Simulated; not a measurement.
Reactions of C$_{2}$H$_{6}$SSi, SMILES `C=CS[SiH3]`.

Computed with an electronic-structure code on PBE0-D4/def2-TZVP structures; ΔE is electronic, products minus reactants. CCSD(T)/CBS adds triple-zeta CCSD(T) − MP2 to the extrapolated MP2 energy (def2 sets, frozen cores). This one scheme is used for every species. Double bonds are as drawn, so ΔE can hold a change between cis and trans. DFT in def2-TZVPP. B3LYP here is the variant with VWN-RPA as its local correlation; programs differ in this. For Br, Ge outer-core shells are correlated without core-valence functions, which leaves a few kJ/mol of doubt a bond. Scalar relativity is left out up to krypton. Each species was taken in one conformer, which may not be the lowest.

```
                                                                    reaction  CCSD(T)/CBS(def2) (kJ/mol)
                      `C=CS[SiH3]` + `B[SiH2]O` → `B[SiH](O)[SiH3]` + `C=CS`                          52
        `C=CS[SiH3]` + `[OH][Al]([F])[F]` → `[F][Al]([F])[O][SiH3]` + `C=CS`                           ?
                     `C=CS[SiH3]` + `NC(N)(F)F` → `NC(F)(F)N[SiH3]` + `C=CS`                           ?
     `C=CS[SiH3]` + `O[SiH2][NH][AlH2]` → `[AlH2][NH][SiH2]O[SiH3]` + `C=CS`                           ?
    `C=CS[SiH3]` + `[OH][Al]([OH])[OH]` → `[OH][Al]([OH])[O][SiH3]` + `C=CS`                         -52
`C=CS[SiH3]` + `C[O][GeH]([OH])[Cl]` → `C[O][Ge]([OH])([SiH3])[Cl]` + `C=CS`                          33
                 `C=CS[SiH3]` + `CC(=O)/C=C\O` → `C=CS[SiH2]C` + `O=C/C=C\O`                         -16
                           `C=CS[SiH3]` + `ClCBr` → `C=CC(Cl)Br` + `[SiH3]S`                         -21
                                   `C=CS[SiH3]` + `BS` → `BSC=C` + `[SiH3]S`                          -9
```

(1) Fill in the missing values. (An estimate is asked.)

Largest T1 diagnostic: 0.018, for `O=C/C=C\O`.

Results:

(1) Computed: `C=CS[SiH3]` + `[OH][Al]([F])[F]` → `[F][Al]([F])[O][SiH3]` + `C=CS`: -51.7 kJ/mol; `C=CS[SiH3]` + `NC(N)(F)F` → `NC(F)(F)N[SiH3]` + `C=CS`: +10.3 kJ/mol; `C=CS[SiH3]` + `O[SiH2][NH][AlH2]` → `[AlH2][NH][SiH2]O[SiH3]` + `C=CS`: -50.2 kJ/mol.

Wall-clock times of runs on species here (5 to 13 atoms): PBE0-D4/def2-TZVPP single point (22 runs), 0.55 to 10 s each on 2 to 4 threads, plus one NVIDIA H100 GPU for one of the runs; PBE0-D4/def2-TZVP relaxation (22 runs), 4.1 s to 1.8 min each on 2 to 4 threads, plus one NVIDIA H100 GPU for 2 of the runs; CCSD(T)/def2-TZVPP single point (22 runs), 1.5 s to 8.5 min each on 2 to 4 threads, plus one NVIDIA H100 GPU for 3 of the runs; PBE0-D4/def2-TZVP vibrational analysis (19 runs), 8 s to 3.6 min each on 2 to 4 threads. They ran on various AMD EPYC, Arm Neoverse and Intel Xeon processors (where recorded). Some hosts and some GPUs were shared with other jobs. The program was a development build.
